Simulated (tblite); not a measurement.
Species: C₈H₁₀BrN.
SMILES with atom numbers: `[CH2:1]=[CH:2][C@H:3]1[CH2:4][C@@:5]([Br:6])([CH2:7][C:8]#[N:9])[CH2:10]1` (hydrogens: H11, H12 on C1; H13 on C2; H14 on C3; H15, H16 on C4; H17, H18 on C7; H19, H20 on C10)

Computed with GFN2-xTB (tblite), gas phase: L-BFGS steps from a force-field or distance-geometry start until the largest atomic force falls under 0.01 eV/Å.

Geometry at step 84:
```
atom  x, y, z in Å
C1      3.1439   -0.3372    0.6564
C2      1.8488   -0.0848    0.6266
C3      0.9234   -0.5793   -0.4282
C4     -0.3069   -1.3610    0.0892
C5     -1.2278   -0.4287   -0.7061
Br6    -1.9620   -1.3210   -2.3193
C7     -2.4010    0.2114    0.0326
C8     -1.9445    0.8768    1.2282
N9     -1.5592    1.3872    2.1769
C10    -0.0319    0.4713   -1.0384
H11     3.7772    0.0246    1.4483
H12     3.6254   -0.9213   -0.1115
H13     1.3798    0.5034    1.4043
H14     1.4735   -1.1316   -1.1910
H15    -0.4512   -1.2620    1.1650
H16    -0.3396   -2.4150   -0.1757
H17    -2.8989    0.9446   -0.6111
H18    -3.1333   -0.5526    0.3142
H19     0.1288    0.6977   -2.0897
H20    -0.0497    1.4040   -0.4737
```

Question: What forces act on the atoms?

Answer: 
```
atom  Fx (eV/Å)  Fy (eV/Å)  Fz (eV/Å)
  C1      0.018     -0.005      0.008
  C2      0.002     -0.003      0.008
  C3      0.001     -0.008      0.008
  C4     -0.022     -0.002     -0.002
  C5      0.002      0.015     -0.020
 Br6      0.000      0.019      0.002
  C7      0.013     -0.003      0.004
  C8      0.051      0.040      0.151
  N9     -0.063     -0.065     -0.165
 C10      0.010      0.005     -0.006
 H11     -0.007      0.012     -0.022
 H12     -0.003      0.002      0.013
 H13      0.005      0.013      0.028
 H14     -0.005     -0.007     -0.005
 H15      0.009      0.000      0.016
 H16     -0.017     -0.011     -0.010
 H17      0.019     -0.003      0.003
 H18      0.009     -0.001      0.008
 H19     -0.022     -0.002     -0.014
 H20     -0.002      0.003     -0.007
```

The largest, 0.19 eV/Å, acts on N9; the rms over all components is 0.034 eV/Å. The forces sum to zero within rounding, as they must for an isolated molecule in no field.

Question: Give the force on N9 in Eh/bohr and in nN.

Answer: 0.188 eV/Å ÷ 51.422 = 0.00366 Eh/bohr, and 0.188 eV/Å × 1.602 = 0.30 nN.

Question: How far is this geometry from the end of the optimisation?

Answer: 0.003 eV above it, and 0.122 Å rms away after alignment. The bonds farthest from their final lengths, with half the difference of the two atoms' forces along the bond (positive lengthens):

| bond | now (Å) | final (Å) | force along bond (eV/Å) |
| --- | --- | --- | --- |
| C2–C3 | 1.488 | 1.489 | 0.00 |

The angle farthest from its final value is C5–C10–H19, 116.6° against 115.6°.

What follows is the cost of the whole relaxation. On an INTEL XEON PLATINUM 8581C at 2.10 GHz with one thread, no GPU, on a shared host, this took 1.1 s of wall time.

Hardware: one thread of Intel Xeon Platinum 8581C. The machine was shared with other jobs.
